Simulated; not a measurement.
`CC(=N)[SeH]` + `O[SiH2]O` → `CC(=N)O[SiH2]O` + H₂Se  (substitution at a C–Se bond)

Calculated with an electronic-structure code (gas phase, PBE0-D4/def2-TZVP geometries, no zero-point term in ΔE). CCSD(T)/CBS adds triple-zeta CCSD(T) − MP2 to the extrapolated MP2 energy (def2 sets, frozen cores). Functionals use def2-TZVPP. For Se outer-core shells are correlated without core-valence functions, which leaves a few kJ/mol of doubt a bond. Scalar relativity is left out up to krypton. Each species was taken in one conformer, which may not be the lowest.

`CC(=N)[SeH]`:

```xyz
9

C    -0.681   -0.222   -0.762
C     0.014    0.288    0.456
N    -0.565    1.044    1.277
Se    1.851   -0.285    0.694
H    -0.709   -1.314   -0.758
H    -0.154    0.093   -1.665
H    -1.699    0.168   -0.778
H     0.018    1.321    2.065
H     1.925   -1.093   -0.529
```

`O[SiH2]O`:

```xyz
7

O    -1.057   -0.862    0.494
Si   -0.167    0.271   -0.294
O     1.416    0.278    0.141
H    -0.862   -1.784    0.320
H    -0.132    0.014   -1.752
H    -0.830    1.549    0.052
H     1.631    0.534    1.040
```

`CC(=N)O[SiH2]O`:

Cartesian coordinates in Å:
```
C 0.137 -1.600 -1.327
C 0.178 -0.565 -0.253
N 0.815 -0.600 0.844
O -0.572 0.505 -0.540
Si -0.478 1.844 0.483
O -0.860 1.482 2.026
H 0.736 -2.471 -1.066
H 0.505 -1.172 -2.262
H -0.897 -1.906 -1.499
H 1.355 -1.452 0.939
H -1.514 2.761 -0.028
H 0.886 2.402 0.329
H -0.291 0.774 2.354
```

H₂Se:

Z-matrix (Å, degrees):
```
Se
H 1 1.467
H 1 1.467 2 91.2
```

```tsv
level	ΔE (kcal/mol)
PBE0-D4	-6.4
r2SCAN	-5.6
SCS-MP2/def2-QZVPP	-3.7
MP2/CBS(def2)	-2.8
```

Task: What does CCSD(T)/CBS give? (An estimate is asked.)

Result: the program gave: -4.7 kcal/mol. The listed levels differ from it by -1.7, -0.9, 1.0, 1.9 kcal/mol.

Largest T1 diagnostic among the species: 0.013.

The D4 term adds −0.7 kcal/mol with B3LYP and −0.5 kcal/mol with PBE0; it sums over pairs of atoms, weighted by their polarisabilities, and B3LYP, whose exchange is more repulsive, gets the larger term. From PBE to PBE0 (25 % exact exchange), in def2-TZVPP and without D4, ΔE moves by −1.8 kcal/mol.

B3LYP here is the variant with VWN-RPA as its local correlation; programs differ in this.

CCSD(T)/CBS has its own doubt, a few kJ/mol and more with outer-core shells, so smaller differences from it don't rank the levels.

Wall-clock times of runs on species here (3 to 13 atoms): PBE0-D4/def2-TZVPP single point (4 runs), 0.56 to 2.4 s each on 2 to 4 threads, plus one NVIDIA H100 GPU for one of the runs; CCSD(T)/def2-QZVPP single point, 7.5 s on 2 threads; CCSD(T)/def2-TZVPP single point (4 runs), 1.4 to 86 s each on 2 to 4 threads, plus one NVIDIA H100 GPU for one of the runs; PBE0-D4/def2-TZVP vibrational analysis (3 runs), 4.5 to 84 s each on 2 to 4 threads. They ran on various AMD EPYC and Arm Neoverse processors. The hosts and some GPUs were shared, and the program was a development build.
